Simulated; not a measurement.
Reactions of C$_{2}$H$_{9}$BSi$_{2}$ (`CBC1[SiH2][SiH2]1`).

Isolated molecules relaxed with PBE0-D4/def2-TZVP; ΔE leaves out vibrations. CBS: MP2 limit from def2 TZ/QZ plus the TZ coupled-cluster correction, frozen cores. This one scheme is used for every species, atoms too. Functionals use def2-TZVPP. B3LYP here is the variant with VWN-RPA as its local correlation; programs differ in this. No spin–orbit coupling; open shells (•) take unrestricted orbitals. Spin–orbit coupling would lower the free atoms: a little for B, C, Si. Bonds to Br, Ge are less sure, by a few kJ/mol each and by 10 to 20 or more in all where they break to atoms, as the def2 sets lack core-valence functions. Scalar relativity is left out up to krypton. Each species was taken in one conformer, which may not be the lowest.

```tsv
reaction	MP2/CBS(def2) (eV)	B3LYP-D4 (eV)
`CBC1[SiH2][SiH2]1` + CH₃OH → `CBOC` + `C1[SiH2][SiH2]1`	-0.92	-1.06
`CBC1[SiH2][SiH2]1` → `BC1[SiH2][SiH2]1` + `[CH2]` (triplet)	5.14	4.94
`CBC1[SiH2][SiH2]1` + `CNCO` → `CBNCO` + `CC1[SiH2][SiH2]1`	-1.15	-1.21
`CBC1[SiH2][SiH2]1` → B• + 2 C• + 9 H• + 2 Si•	51.13	50.94
`CBC1[SiH2][SiH2]1` → `C=CB[SiH2][SiH3]`	0.88	0.51
`CBC1[SiH2][SiH2]1` + H₂ → `BC1[SiH2][SiH2]1` + CH₄	-0.17	-0.23
`CBC1[SiH2][SiH2]1` → `CB1[SiH2]C[SiH2]1`	0.23	0.14
`CBC1[SiH2][SiH2]1` + `F[CH2][GeH3]` → `CBCF` + `[GeH3][CH]1[SiH2][SiH2]1`	0.14	0.15
`CBC1[SiH2][SiH2]1` + `BrC(Br)Br` → `CC(Br)(Br)Br` + `BC1[SiH2][SiH2]1`	0.23	0.37
`CBC1[SiH2][SiH2]1` + `C=N` → `C=NBC` + `C1[SiH2][SiH2]1`	-0.51	-0.71
```

Problem. Give the CCSD(T)/CBS values in the same order. (Best estimate.)

Solution. The program gave: -0.97, 5.00, -1.16, 50.83, 0.67, -0.21, 0.14, 0.14, 0.29, -0.52 eV.

Largest T1 diagnostic: 0.014, for `C=NBC`.

Wall-clock times of runs on species here (2 to 14 atoms): PBE0-D4/def2-TZVPP single point (20 runs), 0.05 to 13 s each on 2 to 4 threads; PBE0-D4/def2-TZVP vibrational analysis (15 runs), 0.15 s to 3.6 min each on 2 to 4 threads, plus one NVIDIA H100 GPU for one of the runs. They ran on various AMD EPYC, Arm Neoverse and Intel Xeon processors (where recorded). Some hosts and some GPUs were shared, so the times are rough. The program was a development build.
